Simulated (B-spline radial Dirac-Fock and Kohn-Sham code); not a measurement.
Scattering functions of Rn⁶²⁺

System: Rn⁶²⁺, configuration [Ar] 3d6.

Input of the calculation (task.json; shells as n, l, electrons):

```json
{"items": [{
  "Z": 86,
  "q": 62,
  "cfg": [[1, 0, 2], [2, 0, 2], [2, 1, 6], [3, 0, 2], [3, 1, 6], [3, 2, 6]],
  "A": 222,
  "rrms": 5.6915,
  "do": ["scatter"],
  "s": [0.0, 0.07, 0.09, 0.11, 0.14, 0.18, 0.22, 0.28, 0.35, 0.44, 0.54, 0.68, 0.85, 1.06, 1.33, 1.66, 2.07, 2.58, 3.22, 4.03, 5.03, 6.28, 7.84],
  "pz": [0, 0.1, 0.2, 0.3, 0.4, 0.5, 0.6, 0.8, 1.0, 1.2, 1.4, 1.6, 1.8, 2.0, 2.5, 3.0, 4.0, 5.0, 7.0, 10.0, 15.0, 20.0, 30.0, 40.0, 60.0, 100.0],
  "hv_scatter": [2000, 5000, 8047.8, 20000, 30000, 100000, 500000, 1000000]
}]}
```

Run with: `python xray_run.py task.json out`

Calculated with an atomic code on a B-spline grid, using Dirac-Fock orbitals of the configuration average with a finite nucleus. f₀ is the Fourier transform of the spherical electron density, S the Waller-Hartree incoherent function, and s = sin θ/λ.

```
s (Å⁻¹)      f₀       S
      0  24.000   0.000
   0.07  23.985   0.013
   0.09  23.976   0.022
   0.11  23.964   0.033
   0.14  23.942   0.053
   0.18  23.904   0.087
   0.22  23.857   0.130
   0.28  23.769   0.209
   0.35  23.641   0.325
   0.44  23.436   0.510
   0.54  23.158   0.759
   0.68  22.684   1.181
   0.85  21.988   1.793
   1.06  20.974   2.672
   1.33  19.482   3.937
   1.66  17.491   5.578
   2.07  14.984   7.591
   2.58  12.141   9.854
   3.22   9.351  12.191
   4.03   7.111  14.432
   5.03   5.670  16.442
   6.28   4.660  18.262
   7.84   3.637  19.868
```

f₀ starts at the number of electrons, 24, and has fallen to half at s ≈ 2.61 Å⁻¹. The sum of ⟨r²⟩ over the electrons is 0.4018 bohr².
